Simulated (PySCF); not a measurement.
# Polarisability and C₆ of At (astatine, neutral)

[Xe] 4f14 5d10 6s2 6p5, 2P determinant. Calculation: PySCF 2.14, in aug-cc-pwCVTZ-PP with ECP60MDF (8s7p6d4f1g, 96 functions); scalar relativity through the core potential. Coupled (time-dependent) response in atomic units; α is the mean over directions.

```
 method  mean α (bohr³)         α xx, yy, zz  C₆ (like pair)  S(−4)
wB97X-V           39.10  35.24, 41.03, 41.03           482.6  300.4
```

S(−4) is the Cauchy moment in α(ω) = α(0) + S(−4) ω² + …

Reference α: 42 ± 4 bohr³ (recommended; Schwerdtfeger and Nagle, table of static dipole polarizabilities (2023 update)). Published C₆: 351.0 (Gould and Bucko (2016)).

Spin-orbit coupling is absent.

α(iu) at wB97X-V:

```csv
u (hartree),α(iu) (bohr³)
0,39.10
0.0500,38.37
0.100,36.38
0.200,30.52
0.300,24.59
0.500,16.02
0.750,10.23
1.00,7.165
1.50,4.236
2.00,2.891
3.00,1.649
5.00,0.7561
```

A single London oscillator, α(iu) = α/(1 + u²/ω²), gives C₆ = (3/4) ω α². Matching the computed C₆ needs ω = 4 × 482.6 / (3 × 39.10²) = 0.421 hartree.

The components differ because the open shell of this determinant is not spherical; for a pure term their mean is the scalar polarisability.

Energies and moments cover only the electrons outside the core potential. Spin-orbit coupling, absent here, splits the open shell strongly.
